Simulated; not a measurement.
Consider the redistribution: `[F][Ge]([F])([Br])[Br]` + `BC(=C)C` → `[CH3][Ge]([F])([F])[Br]` + `BC(=C)Br`.

Computed with an electronic-structure code on PBE0-D4/def2-TZVP structures; ΔE is electronic, products minus reactants. CBS: MP2 limit from def2 TZ/QZ plus the TZ coupled-cluster correction, frozen cores. DFT in def2-TZVPP. HSE06 is defined as in plane-wave codes. For Br, Ge outer-core shells are correlated without core-valence functions, which leaves a few kJ/mol of doubt a bond. Scalar relativity is left out up to krypton.

**Question.** Is it downhill or uphill in electronic energy at CCSD(T)/CBS, and by how much? (An estimate is asked.)

**Answer.** The program gave: Uphill: ΔE = +15.3 kcal/mol.

**Question.** What do these levels give: BLYP-D4, B97M-V, r2SCAN0-D4, HSE06-D4, ωB97M-V, PBE-QIDH, r2SCAN0, CAM-B3LYP, CCSD/def2-SVP, CCSD(T)/def2-SVP, MP2/def2-TZVPP, HF/def2-QZVPP? (Best estimate.)

**Answer.** The program gave: BLYP-D4 15.4, B97M-V 17.5, r2SCAN0-D4 17.2, HSE06-D4 16.8, ωB97M-V 16.4, PBE-QIDH 16.9, r2SCAN0 17.1, CAM-B3LYP 16.4, CCSD/def2-SVP 19.7, CCSD(T)/def2-SVP 19.5, MP2/def2-TZVPP 15.6, HF/def2-QZVPP 19.2 kcal/mol.

Largest T1 diagnostic among the species: 0.010.

At CCSD(T), def2-SVP lies +4.3 kcal/mol from the extrapolated value and def2-TZVPP +0.2 kcal/mol. In def2-TZVPP, CCSD(T) changes the Hartree–Fock value by −3.5 kcal/mol (the triples alone add −0.4 kcal/mol) and MP2 changes it by −3.5 kcal/mol.

Wall-clock times of runs on species here (5 to 11 atoms): BLYP-D4/def2-TZVPP single point (4 runs), 2.3 to 3.6 s each; r2SCAN0-D4/def2-TZVPP single point (4 runs), 4.6 to 10 s each; MP2/def2-QZVPP single point (4 runs), 23 to 42 s each; CCSD(T)/def2-TZVPP single point (4 runs), 73 s to 8.4 min each. They ran on 2 to 4 threads of Arm Neoverse V1 or Arm Neoverse V2 (where recorded). Some hosts were shared with other jobs. The program was a development build.
